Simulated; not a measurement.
A set of 12 reactions (ligand exchange), with CCSD(T)/CBS values in kJ/mol:

```
                                                                          reaction      ΔE
                                    `C=[CH][SnH3]` + `OCO` → `OC[O][SnH3]` + `C=C`   -26.4
                         `F[SiH](F)[GeH3]` + `[SiH3]S` → `F[SiH](F)S[SiH3]` + GeH₄   -67.5
`[AlH2][SiH2]O[SiH3]` + `[OH][GeH2][SH]` → `[SiH3][O][GeH2][SH]` + `O[SiH2][AlH2]`     2.2
                  `OB[SiH]1C[SiH2]1` + `C=C(N)S` → `C=C(N)SBO` + `C1[SiH2][SiH2]1`  -100.7
                                  `N[Si]1(F)CO1` + H₂Se → `F[Si]1([SeH])CO1` + NH₃     9.1
                                   `N[Si](N)(O)F` + `C=N` → `C=N[Si](N)(N)F` + H₂O    63.7
               `BO[Si](O)(O)O` + `S[CH2][GeH3]` → `BS[CH2][GeH3]` + `O[Si](O)(O)O`    19.9
 `[AlH2][NH][SiH2][SiH3]` + `N1[SiH2]P1` → `[SiH3]N1[SiH2]P1` + `[AlH2][NH][SiH3]`   -76.5
                         `C[SiH2]C[S][AlH2]` + `OCO` → `C[SiH2]OCO` + `C[S][AlH2]`  -120.2
                                    `C#C[SiH](F)CF` + HCl → `C#C[SiH](F)Cl` + `CF`  -121.4
        `[CH3][Ge]([OH])([OH])[GeH3]` + CH₃OH → `C[O][Ge]([CH3])([OH])[OH]` + GeH₄   -29.7
                                     `O=C[SiH](O)CO` + H–F → `OC[SiH](O)F` + `C=O`  -164.2
```

Gas-phase electronic energies from the program, PBE0-D4/def2-TZVP geometries. CBS: MP2 limit from def2 TZ/QZ plus the TZ coupled-cluster correction, frozen cores. This one scheme is used for every species. DFT in def2-TZVPP. def2 core potentials past Kr. For Ge, Se, Sn outer-core shells are correlated without core-valence functions, which leaves a few kJ/mol of doubt a bond. Scalar relativity is left out up to krypton. One conformer a species, not always the lowest.

(1) Give the mean, mean absolute and largest difference (level minus CCSD(T)/CBS, kJ/mol) for: PBE-D4, r2SCAN-D4, PBE0-D4, ωB97X-V, ωB97M-V, B2PLYP, PBE, PBE0, HF/def2-TZVPP, CCSD(T)/def2-TZVPP, HF/def2-QZVPP, MP2/def2-QZVPP, SCS-MP2/def2-QZVPP, HF/CBS(def2). (Best estimate.)

The largest T1 diagnostic in the set is 0.015, for `C=O` (customary mark 0.02).

CCSD(T)/CBS is a level of theory with its own doubt, and the functionals carry their triple-zeta basis error, so these figures describe this set and don't rank the functionals.

Results:

(1) The calculation gave: 
```tsv
level	mean	mean absolute	largest
PBE-D4	5.3	9.4	23.6
r2SCAN-D4	0.1	2.3	9.2
PBE0-D4	3.7	5.7	15.8
ωB97X-V	0.4	2.5	-5.7
ωB97M-V	0.3	2.0	4.3
B2PLYP	-0.8	3.8	-10.9
PBE	5.9	8.9	25.7
PBE0	4.2	5.5	17.5
HF/def2-TZVPP	-5.1	15.3	-33.8
CCSD(T)/def2-TZVPP	0.5	2.2	-6.0
HF/def2-QZVPP	-5.4	16.3	-34.6
MP2/def2-QZVPP	-3.2	4.1	-11.6
SCS-MP2/def2-QZVPP	-3.2	4.8	-13.5
HF/CBS(def2)	-5.5	16.5	-34.7
```

Wall-clock times of runs on species here (2 to 14 atoms): PBE-D4/def2-TZVPP single point (46 runs), 0.2 to 16 s each on 2 to 4 threads, plus one NVIDIA H100 GPU for 2 of the runs; B97M-V/def2-TZVPP single point (30 runs), 0.45 to 14 s each on 2 to 4 threads; MP2/def2-QZVPP single point (33 runs), 5.5 to 72 s each on 2 to 4 threads, plus one NVIDIA H100 GPU for 2 of the runs; PBE0-D4/def2-TZVP vibrational analysis (30 runs), 0.8 s to 4.1 min each on 2 to 4 threads. They ran on various AMD EPYC, Arm Neoverse and Intel Xeon processors (where recorded). Some hosts and some GPUs were shared with other jobs. The program was a development build.
